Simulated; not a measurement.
Fractional charge and spin in the 7s shell of rutherfordium: the spin-up occupation runs from 0 to 1 and the spin-down occupation from 0 to 1; the fullest corner is Rf, [Rn] 5f14 6d(up 1, down 1) 7s(up 1, down 1). All-electron calculation, scalar-relativistic Kohn-Sham, PBE, spin-polarised, spherical densities, finite nucleus; Fermi nuclear charge, rms radius of each element as measured or else 0.836 A^(1/3) + 0.57 fm. Program: a radial shooting solver on a logarithmic mesh with Libxc functionals. Energy (eV) minus the two flat planes that join the four corners (they meet along the diagonal where the two added fractions sum to one electron); zero is where a piecewise linear energy would lie.

| down \ up | 0 | 0.25 | 0.5 | 0.75 | 1 |
|---|---|---|---|---|---|
| 0 | 0.000 | -0.609 | -0.807 | -0.602 | 0.000 |
| 0.25 | -0.609 | -0.758 | -0.506 | 0.139 | -0.538 |
| 0.5 | -0.807 | -0.506 | 0.186 | -0.449 | -0.710 |
| 0.75 | -0.602 | 0.139 | -0.449 | -0.667 | -0.527 |
| 1 | 0.000 | -0.538 | -0.710 | -0.527 | 0.000 |

Corners above the fullest one (they belong to Rf+ and the next ion): (up 1, down 0) 8.606 eV, (up 0, down 1) 8.606 eV, (up 0, down 0) 24.041 eV. With half an added electron in each spin the energy lies 0.186 eV from the planes, and with half an added electron in spin up alone -0.807 eV. The planes are only a guide here: the flat-plane condition holds for ground states with one frontier orbital, while this shell lies below other occupied shells, so the corners above the fullest one are inner-hole states and not the ground states of those ions.

Cost: 15 timed runs behind this took 0.48 to 0.53 s of wall time each (median 0.51 s), on one thread of Arm Neoverse N1. The hosts were shared with other jobs.
